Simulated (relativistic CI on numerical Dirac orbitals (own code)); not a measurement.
**At47+: sensitivity of the levels to the model**

Base calculation: Dirac-Coulomb-Breit CI, KLI orbitals optimised for each configuration, model QED (radiative potential, 1s self-energy scaled to tabulated hydrogen-like ionisation energies), unscaled Slater integrals.

Configurations in the expansion (outside the closed core [Ar] 3d10): 4s2 4p6 4d2, 4s2 4p6 4d 4f, 4s2 4p5 4d3, 4s2 4p5 4d2 4f, 4s 4p6 4d3, 4s 4p6 4d2 4f, 4s2 4p6 4d 5s, 4s2 4p6 4f 5s, 4s2 4p6 4d 5p, 4s2 4p6 4d 5d, 4p6 4d3 4f, 4s2 4p5 4d2 5s, 4s2 4p6 4d 5f, 4s 4p6 4d 4f 5s, 4s2 4p6 4d 5g, 4s2 4p6 5s 5p, 4s2 4p5 4d2 5d, 4s 4p6 4d2 5s, 4s2 4p6 4d 6s, 4s2 4p6 4d 6d, 4s2 4p6 4f2, 4s2 4p5 4f3, 4s 4p6 4f3, 4p6 4d4, 4p5 4d5, 4p5 4d4 4f, 4s2 4p6 4f 5p, 4s2 4p5 4f2 5p, 4s 4p6 4f2 5p, 4s2 4p6 5s2, 4s2 4p5 4f 5s2, 4s 4p6 4f 5s2, 4s2 4p6 5p2, 4s2 4p5 4f 5p2, 4s 4p6 4f 5p2, 4p6 4d3 5s, 4p5 4d4 5s, 4p5 4d3 4f 5s, 4s 4p6 4d 5s2, 4s 4p5 4d 4f 5s2, 4p6 4d 4f 5s2. Double excitations out of closed p, d and f shells are left out; levels of such configurations are missing from the list, as are those of other unlisted configurations, and high levels can miss mixing partners. These lack a partner that the ground configuration has and come out too high: 4s2 4p5 4d2 5s, 4s2 4p5 4d2 5d, 4s 4p6 4d2 5s.

Variants: (1) P86 correlation estimate; (2) configuration mixing switched off; (3) non-relativistic limit. Shifts of the energy above 4s2 4p6 4d2 3F_2, in cm⁻¹, for the lowest level and the first level of each name with at least 55 % of one term (blank where a level changes its place among those of its configuration and J or its character, or is not in the variant):

```json
{"Level": "4s2 4p6 4d2 3F_2", "Base": "0", "Δ(1)": "0", "Δ(2)": "0", "Δ(3)": "0"}
{"Level": "4s2 4p6 4d2 3P_0", "Base": "88881", "Δ(1)": "-8", "Δ(2)": "+1723", "Δ(3)": "-37658"}
{"Level": "4s2 4p6 4d2 3F_3", "Base": "305093", "Δ(1)": "+5", "Δ(2)": "-222", "Δ(3)": "-305093"}
{"Level": "4s2 4p6 4d2 3P_1", "Base": "359060", "Δ(1)": "+3", "Δ(2)": "+2867", "Δ(3)": "-307837"}
{"Level": "4s2 4p6 4d2 1G_4", "Base": "359664", "Δ(1)": "+9", "Δ(2)": "+1929", "Δ(3)": ""}
{"Level": "4s2 4p6 4d2 3F_4", "Base": "642458", "Δ(1)": "+9", "Δ(2)": "+874", "Δ(3)": ""}
{"Level": "4s2 4p6 4d2 1S_0", "Base": "772017", "Δ(1)": "-38", "Δ(2)": "-1419", "Δ(3)": "-575726"}
{"Level": "4s2 4p6 4d 4f 3H°_4", "Base": "2229103", "Δ(1)": "+15932", "Δ(2)": "-14303", "Δ(3)": ""}
{"Level": "4s2 4p5 4d3 3P°_1", "Base": "2261366", "Δ(1)": "+1785", "Δ(2)": "", "Δ(3)": ""}
{"Level": "4s2 4p5 4d3 3I°_7", "Base": "2267972", "Δ(1)": "+1730", "Δ(2)": "-23612", "Δ(3)": "-703426"}
```

At this charge energies of transitions that change n are usually good to better than 1 %, and those within a shell (Δn = 0) to a few per cent.

Ionisation energy from the two ground configurations alone: base 2509.83 eV; P86 correlation estimate 2511.84 eV. The NIST ASD value (theoretical) is 2510 eV.

LS names give the leading component of a level, which can be under half, so a name can repeat, a term be missing and a line seem to break the LS rules.

Cost: 4 timed runs behind this took 7.3 to 9.7 s of wall time each, on one thread of Intel Xeon 6975P-C (Granite Rapids). The hosts were shared with other jobs, which can slow a run.
